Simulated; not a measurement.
Am3+, configuration [Xe] 4f14 5d10 5f6 6p6 6d2 (not the ground configuration). Method: scalar-relativistic Kohn-Sham, PBEsol, spin-polarised, spherical densities, finite nucleus; open shells are filled with parallel spins first (spin-orbit coupling, left out, can overturn this in heavy ions); Fermi nuclear charge, rms radius 5.9048 fm; computed with a radial shooting solver on a logarithmic mesh with Libxc functionals.

Unscreened Slater integrals over Kohn-Sham orbitals (eV). They are taken over the spin-up orbitals.

\begin{tabular}{lr}
integral & value \\ \hline
F0(6d,6d) & 10.850 \\
F2(6d,6d) & 5.8923 \\
F4(6d,6d) & 3.9897 \\
F0(6d,5f) & 13.116 \\
F2(6d,5f) & 4.6325 \\
F4(6d,5f) & 2.5227 \\
G1(6d,5f) & 2.4812 \\
G3(6d,5f) & 1.9650 \\
G5(6d,5f) & 1.5134 \\
F0(6d,6p) & 12.323 \\
F2(6d,6p) & 6.0983 \\
G1(6d,6p) & 6.7370 \\
G3(6d,6p) & 4.2740 \\
F0(6d,5d) & 13.726 \\
F2(6d,5d) & 3.2962 \\
F4(6d,5d) & 1.4524 \\
G0(6d,5d) & 0.60260 \\
G2(6d,5d) & 0.79073 \\
G4(6d,5d) & 0.68178 \\
F0(5f,5f) & 20.882 \\
F2(5f,5f) & 10.485 \\
F4(5f,5f) & 6.8675 \\
F6(5f,5f) & 5.0473 \\
F0(5f,6p) & 16.868 \\
F2(5f,6p) & 7.6170 \\
G2(5f,6p) & 4.9784 \\
G4(5f,6p) & 3.7146 \\
F0(5f,5d) & 24.189 \\
F2(5f,5d) & 11.591 \\
F4(5f,5d) & 7.4937 \\
G1(5f,5d) & 13.809 \\
G3(5f,5d) & 8.5492 \\
G5(5f,5d) & 6.1072 \\
F0(6p,6p) & 15.016 \\
F2(6p,6p) & 8.2527 \\
F0(6p,5d) & 18.227 \\
F2(6p,5d) & 6.2090 \\
G1(6p,5d) & 1.8186 \\
G3(6p,5d) & 1.7537 \\
F0(5d,5d) & 29.762 \\
F2(5d,5d) & 15.781 \\
F4(5d,5d) & 10.766 \\
\end{tabular}

Derived for the open shells (J is the average intra-shell exchange parameter used in DFT+U). 5f: F4/F2 = 0.655, F6/F2 = 0.481, J = (286 F2 + 195 F4 + 250 F6)/6435 = 0.8702 eV. 6d: Racah B = F2/49 - 5 F4/441 = 0.07502 eV, C = 35 F4/441 = 0.3166 eV, C/B = 4.22, F4/F2 = 0.677, J = (F2 + F4)/14 = 0.7059 eV.

Cost: the calculation behind this needed 0.35 s of wall time on one thread (processor not recorded).
